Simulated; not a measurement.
Reaction (cleavage of the Al–Si bond): `[CH3][AlH][SiH2][SbH2]` + `NC[SiH3]` → `[CH3][AlH][NH]C[SiH3]` + `[SiH3][SbH2]`

Isolated molecules relaxed with PBE0-D4/def2-TZVP; ΔE leaves out vibrations. CCSD(T)/CBS adds triple-zeta CCSD(T) − MP2 to the extrapolated MP2 energy (def2 sets, frozen cores). Functionals use def2-TZVPP. def2 core potentials past Kr. For Sb outer-core shells are correlated without core-valence functions, which leaves a few kJ/mol of doubt a bond. Each species was taken in one conformer, which may not be the lowest.

| level | ΔE (kcal/mol) |
| --- | --- |
| LDA (SPW92) | -12.3 |
| PBE-D4 | -12.3 |
| BLYP-D4 | -18.7 |
| BLYP | -20.1 |
| r2SCANh | -16.1 |
| RPA@PBE/def2-TZVPP | -18.0 |
| HF/def2-QZVPP | -25.1 |
| SCS-MP2/def2-QZVPP | -19.9 |

Task: What does CCSD(T)/CBS give? (Best estimate.)

Result: the program gave: -16.7 kcal/mol. The listed levels differ from it by 4.4, 4.4, -2.0, -3.4, 0.6, -1.3, -8.4, -3.2 kcal/mol.

Task: What do rigid-rotor, harmonic-oscillator terms from PBE0-D4/def2-TZVP frequencies (298.15 K, 1 bar) make of the CCSD(T)/CBS value? (An estimate is asked.)

Result: Computed: ΔZPE = -2.1 kcal/mol, ΔH = -18.7 kcal/mol, ΔS = 13 J/(mol·K), ΔG = -19.6 kcal/mol.

Largest T1 diagnostic among the species: 0.014.

From PBE to PBE0 (25 % exact exchange), in def2-TZVPP and without D4, ΔE moves by −0.8 kcal/mol. In def2-TZVPP, CCSD(T) changes the Hartree–Fock value by +7.2 kcal/mol (the triples alone add +1.3 kcal/mol) and MP2 changes it by +6.2 kcal/mol. The D4 term adds +1.3 kcal/mol with B3LYP and +0.7 kcal/mol with PBE0; it sums over pairs of atoms, weighted by their polarisabilities, and B3LYP, whose exchange is more repulsive, gets the larger term.

B3LYP here is the variant with VWN-RPA as its local correlation; programs differ in this.

CCSD(T)/CBS has its own doubt, a few kJ/mol and more with outer-core shells, so smaller differences from it don't rank the levels.

Wall times of runs on species here (7 to 15 atoms): BLYP-D4/def2-TZVPP single point (4 runs), 1.6 to 2.9 s each; PBE0-D4/def2-TZVPP single point (4 runs), 1.9 to 4.4 s each; PBE0-D4/def2-TZVP relaxation (4 runs), 16 to 34 s each; CCSD(T)/def2-TZVPP single point (4 runs), 30 s to 4.8 min each. They ran on 2 to 4 threads of various Arm Neoverse and Intel Xeon processors (where recorded). Some hosts were shared, and the program was a development build.
